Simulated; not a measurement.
One reagent, a row of partners

Four-centre ligand exchange: HBr meets different compounds of Si. Each row is one chosen step, not always the lowest open to these reactants.

Gas-phase electronic energies, without zero-point energy, by CCSD(T) at an estimated basis limit (MP2 extrapolated from triple and quadruple zeta, plus CCSD(T) − MP2 in triple zeta); the program, def2-TZVPP and QZVPP, frozen cores, on PBE0-D4/def2-TZVP structures. Extrapolation: Hartree–Fock as exp(−7.88 √X), correlation as X^−2.97. All energies, in kcal/mol, count from the separated reactants, without counterpoise correction; the start and end structures are the complexes reached by relaxing down from the saddle, and deeper ones may exist. Brackets give SMILES, or, where every atom is bracketed, only which atoms are joined. Steps whose reference was doubtful or whose search ended elsewhere are left out.

| reactants | products | broken | formed | start structure | saddle | end structure | saddle by PBE0-D4/TZ |
| --- | --- | --- | --- | --- | --- | --- | --- |
| C₂H₈Si (C[SiH2]C) + HBr | CH₅BrSi ([CH3][SiH2][Br]) + CH₄ | Br–H, C–Si | Br–Si, C–H | -2.35 | 35.20 | -27.19 | 30.92 |
| SiH₄O ([OH][SiH3]) + HBr | SiH₃Br ([SiH3][Br]) + H₂O | Br–H, O–Si | Br–Si, H–O | -4.30 | 15.64 | -5.43 | 11.69 |
| SiH₃Cl ([SiH3][Cl]) + HBr | SiH₃Br ([SiH3][Br]) + HCl | Br–H, Cl–Si | Br–Si, Cl–H | -2.51 | 35.83 | -2.62 | 30.12 |
| SiNH₄F ([NH2][SiH2][F]) + HBr | SiNH₄Br ([NH2][SiH2][Br]) + HF | Br–H, F–Si | Br–Si, F–H | -3.55 | 33.61 | 5.13 | 28.19 |
| SiH₂ClF ([F][SiH2][Cl]) + HBr | SiH₂BrCl ([Cl][SiH2][Br]) + HF | Br–H, F–Si | Br–Si, F–H | -2.52 | ? | 7.52 | 30.62 |
| SiF₄ ([F][Si]([F])([F])[F]) + HBr | SiBrF₃ ([F][Si]([F])([F])[Br]) + HF | Br–H, F–Si | Br–Si, F–H | -1.14 | 42.15 | 13.16 | 36.54 |

Problem. Fit a straight line of the saddle against the PBE0-D4 saddle to the 5 complete rows, and use it to predict the missing value.

Solution. Means: x̄ = 27.49, ȳ = 32.49. Σ(x − x̄)(y − ȳ) = 372.5 and Σ(x − x̄)² = 350.7, so the slope is 1.062 (correlation 1.00). For x = 30.62: y = 32.49 + 1.062 × (30.62 − (27.49)) = 35.81 kcal/mol. The calculation gives 35.81 kcal/mol, so the line misses by 0.00 kcal/mol.

Above its own start structure that saddle lies 38.32 kcal/mol.

Problem. How do the PBE0-D4 saddles lie against the coupled-cluster estimate?

Solution. All lower, by 3.95 to 5.71 kcal/mol.

No T1 diagnostic of these runs exceeds 0.012. The filled d shells of Br are correlated in sets not built for that, so values that involve them are less sure.

For scale, one of the runs: CCSD(T)/def2-TZVPP, 278 basis functions, launched by `dft run in.yaml --threads 8 --pin off --events-out ev --progress --plain --max-ram 19148MiB`. Hardware: 8 CPU threads of an Arm Neoverse V2, shared host. Wall time 3 min; peak host memory 7.8 GiB.
